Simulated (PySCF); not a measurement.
hexane (C6H14), singlet, at a GFN2-xTB geometry. Base run: HF/3-21G in PySCF.

The PySCF input:
```python
from pyscf import gto, scf

mol = gto.M(
    atom='''
C     2.844660    0.875284   -0.363333
C     1.834965    0.041423    0.415963
C     0.454312    0.064508   -0.235878
C    -0.560375   -0.762179    0.550952
C    -1.926619   -0.855497   -0.129382
C    -2.668120    0.475553   -0.174291
H     2.948184    0.497893   -1.378536
H     2.522611    1.913176   -0.416410
H     3.820599    0.843247    0.115703
H     2.188230   -0.990690    0.477858
H     1.757957    0.425177    1.436054
H     0.114427    1.099229   -0.304934
H     0.529932   -0.330339   -1.252127
H    -0.683510   -0.330329    1.547158
H    -0.163982   -1.773062    0.677887
H    -1.797000   -1.232778   -1.146484
H    -2.537362   -1.579826    0.415310
H    -2.774041    0.885533    0.827937
H    -3.661875    0.339937   -0.595508
H    -2.137105    1.198278   -0.788088
''',
    basis='3-21g',
    charge=0,
    spin=0,
    verbose=4,
)

mf = scf.RHF(mol)
mf.kernel()
```

Each row names what was changed in the base input (with any setting that the change needs).

```tsv
change	ΔE vs base (eV)	<S^2>	SCF cycles	outcome
base	0.00	0.000	8	converged
charge = 1; multiplicity = 2	10.51	0.766	20	converged
charge = 0; multiplicity = 5	-	-	50	not converged
charge = 1; multiplicity = 4	-	-	50	not converged
charge = 1; multiplicity = 4; reference = restricted open-shell	-	-	50	not converged
charge = 1; multiplicity = 2; reference = restricted open-shell	10.65	0.750	20	converged
charge = 0; multiplicity = 3	-	-	50	not converged
reference = unrestricted	0.00	0.000	10	converged
charge = -1; multiplicity = 2	6.83	0.753	19	converged
charge = 2; multiplicity = 1	27.92	0.000	24	converged
```

Open shells are given as the SCF converged; they aren't shown to be the lowest states, and a large step between rows can be another state.

All states are at the same geometry, so the differences are vertical. Another spin state of an ion may lie lower. Anions depend strongly on diffuse functions, and one that lies above the neutral species isn't bound at this level. A row whose <S^2> is well above S(S+1) is a mixture of spin states.
